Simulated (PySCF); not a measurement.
Static response to an electric field

Compound: C7H6N2.
Cartesian coordinates in Å at the GFN2-xTB level; atoms count from 1:
```xyz
15
C7H6N2 angstrom
C      2.0421   -0.4544    0.0675
C      1.7663    0.8868   -0.2756
C      0.4809    1.3248   -0.3573
N     -0.5333    0.4644   -0.1083
C     -1.8820    0.6269   -0.1173
C     -2.4105   -0.5990    0.2120
N     -1.4432   -1.5089    0.4242
C     -0.3021   -0.8725    0.2323
C      1.0214   -1.3269    0.3191
H      3.0687   -0.7795    0.1278
H      2.5757    1.5702   -0.4744
H      0.2130    2.3389   -0.6146
H     -2.3491    1.5624   -0.3470
H     -3.4441   -0.8683    0.3061
H      1.1918   -2.3569    0.5836
```

Level: wB97X-D/def2-SVPD (PySCF), static field, nuclei fixed, core orbitals frozen in the response. The polarisability tensor in these axes (au):

```
x   130.03   3.75  -2.85
y     3.75  93.37 -10.64
z    -2.85 -10.64  55.56
```

Question: What are the eigenvalues, a third of the trace, and Δα (Δα² = ½Σ(αi − αj)² over the three pairs)?

Answer: Principal values 52.72, 95.61 and 130.63 au; mean 92.99 au = 13.78 Å³ = 15.33 × 10⁻⁴⁰ C²·m²/J; Δα = 67.58 au (73 % of the mean).

Question: What is the dipole moment, and where does it point?

Answer: (1.46, 2.98, -0.81) D, 3.42 D in size, pointing from the negative to the positive side. Measured along this direction, the outermost atoms are H14 at the negative end and H11 at the positive end.

Question: Rayleigh depolarisation ratio (linearly polarised light, static tensor)?

Answer: ρ = 3Δα²/(45ᾱ² + 4Δα²) = 13701.9/(389105 + 18269.2) = 0.0336.

Question: Refractivity n − 1 of an ideal gas of it at 273.15 K and 1 atm, from the electronic α?

Answer: N = p/kT = 2.6868 × 10¹⁹ cm⁻³, so n − 1 = 2π × N × 13.78 × 10⁻²⁴ cm³ = 2326 × 10⁻⁶ at long wavelengths.

Question: Molar refractivity from α?

Answer: Lorentz–Lorenz: R = (4π/3)N_A α = 2.5225 cm³/(mol·Å³) × 13.78 Å³ = 34.8 cm³/mol, in the limit of long wavelengths.

Isolated species at its GFN2-xTB geometry, gas phase.

Time and hardware: the TDDFT wB97X-D/def2-SVPD run behind this (15 atoms in its input) took 40 s on one thread (processor not recorded).
